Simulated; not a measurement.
C$_{2}$H$_{9}$InOSi, SMILES `[CH3][In]([CH3])[O][SiH3]`. Total charge 0; spin multiplicity 1. In: def2 effective core potential.

| atom | x (Å) | y (Å) | z (Å) |
| --- | --- | --- | --- |
| C1 | -0.624 | -2.261 | 1.458 |
| In2 | -0.032 | -0.807 | 0.016 |
| C3 | 0.740 | -0.609 | -1.964 |
| O4 | -0.321 | 1.013 | 0.836 |
| Si5 | -0.103 | 2.568 | 0.459 |
| H6 | -1.352 | -2.954 | 1.035 |
| H7 | -1.063 | -1.740 | 2.308 |
| H8 | 0.241 | -2.835 | 1.793 |
| H9 | 1.505 | 0.168 | -1.968 |
| H10 | 1.161 | -1.544 | -2.333 |
| H11 | -0.067 | -0.296 | -2.629 |
| H12 | 0.665 | 3.278 | 1.523 |
| H13 | -1.406 | 3.278 | 0.290 |
| H14 | 0.657 | 2.739 | -0.822 |

Question: List the harmonic frequencies (cm⁻¹, unscaled) at PBE0-D4/def2-TZVP. (Best estimate.)

Answer: Computed: 6, 17, 38, 61, 71, 108, 127, 144, 413, 492, 543, 663, 707, 727, 729, 741, 750, 955, 958, 995, 1013, 1195, 1198, 1447, 1448, 1448, 1451, 2152, 2181, 2192, 3064, 3065, 3154, 3154, 3170, 3172.

Wall-clock times of runs on this molecule (14 atoms): PBE0-D4/def2-TZVP relaxation, 38 s; PBE0-D4/def2-TZVP vibrational analysis, 90 s. They ran on one NVIDIA H100 GPU, with 2 threads of AMD EPYC 7R13. The hosts and some GPUs were shared with other jobs. The program was a development build.
